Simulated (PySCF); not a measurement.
Isomers of C8H18, mass 114.141 u with the commonest isotopes. Theory: PBE0-D3(BJ)/def2-SVP geometry optimisation, gas phase (PySCF 2.14.0). One conformer each, none proved a minimum here; rigid rotors.

Problem. Order these by out-of-plane moment Σ m c² = (Ia + Ib − Ic)/2, largest first.
A. `[CH3:1][CH:2]([CH3:3])[CH:4]([CH3:5])[CH:6]([CH3:7])[CH3:8]` with C1–C2–C4–C5 59°, C2–C4–C6–C7 -63°
B. `[CH3:1][CH:2]([CH3:3])[CH2:4][C:5]([CH3:6])([CH3:7])[CH3:8]` with C1–C2–C4–C5 174° (2,2,4-trimethylpentane)
C. `CC(C)(C)C(C)(C)C` (tetramethylbutane)

Solution. C (108.58 u·Å²), B (63.50 u·Å²), A (56.79 u·Å²).

Problem. Order these by radius of gyration √(Σ m r²/M), largest first.
A. tetramethylbutane (`CC(C)(C)C(C)(C)C`)
B. `[CH3:1][CH:2]([CH3:3])[CH2:4][C:5]([CH3:6])([CH3:7])[CH3:8]` with C1–C2–C4–C5 174° (2,2,4-trimethylpentane)
C. `[CH3:1][CH:2]([CH3:3])[CH:4]([CH3:5])[CH:6]([CH3:7])[CH3:8]` with C1–C2–C4–C5 59°, C2–C4–C6–C7 -63°

Solution. B (2.133 Å), C (2.101 Å), A (1.897 Å).

Problem. Order these by rotational constant B, smallest first.
A. `[CH3:1][CH:2]([CH3:3])[CH:4]([CH3:5])[CH:6]([CH3:7])[CH3:8]` with C1–C2–C4–C5 59°, C2–C4–C6–C7 -63° (2,3,4-trimethylpentane)
B. `[CH3:1][CH:2]([CH3:3])[CH2:4][C:5]([CH3:6])([CH3:7])[CH3:8]` with C1–C2–C4–C5 174° (2,2,4-trimethylpentane)
C. tetramethylbutane, `CC(C)(C)C(C)(C)C`

Solution. B (1224 MHz), A (1345 MHz), C (1673 MHz).

| SMILES | point group | Ia (u·Å²) | Ib (u·Å²) | Ic (u·Å²) | κ | μa (D) | μb (D) | μc (D) |
| --- | --- | --- | --- | --- | --- | --- | --- | --- |
| CC(C)C(C)C(C)C | C1 | 184.90 | 375.85 | 447.16 | -0.73 | 0.02 | 0.07 | 0.01 |
| CC(C)(C)C(C)(C)C | D3 | 217.23 | 302.13 | 302.19 | -1.00 | 0.00 | 0.00 | 0.00 |
| CC(C)CC(C)(C)C | C1 | 169.83 | 412.93 | 455.75 | -0.88 | 0.04 | 0.00 | 0.11 |

Timing: 3 timed runs behind this (PBE0-D3(BJ)/def2-SVP geometry optimisation; inputs of 26 atoms) needed 2 to 2.4 min of wall time each, on one thread of Arm Neoverse V2 (where recorded). Some hosts were shared, so the times are rough.
